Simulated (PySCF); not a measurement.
Computed with PySCF with PBE-D3(BJ)/def2-TZVP // PBE-D3(BJ)/def2-SVP. Gas-phase values, no solvent. One relaxed conformer stands for a flexible species; it need not be the lowest. Excitations are Tamm–Dancoff values on a coarser integration grid. The basis has no diffuse functions, so Rydberg states are missing or too high.

Reference species (SMILES): `[F][GeH2][F]` (neutral, multiplicity 1).

```json
{
  "HOMO–LUMO gap": "7.45 eV",
  "T1 excitation (TDA)": "6.95 eV",
  "LUMO": "-1.02 eV"
}
```

Changed species: `[GeH2]([GeH2][GeH2][GeH2][GeH2][GeH2][GeH2][GeH2][GeH2][F])[F]` (n = 9; the reference has n = 1).

Problem. Give the shifts of the HOMO–LUMO gap, T1 excitation (TDA) and LUMO.

Solution. the HOMO–LUMO gap falls by 3.61 eV, to 3.84 eV; the T1 excitation (TDA) falls by 3.24 eV, to 3.71 eV; the LUMO decreases by 1.41 eV, to -2.43 eV.
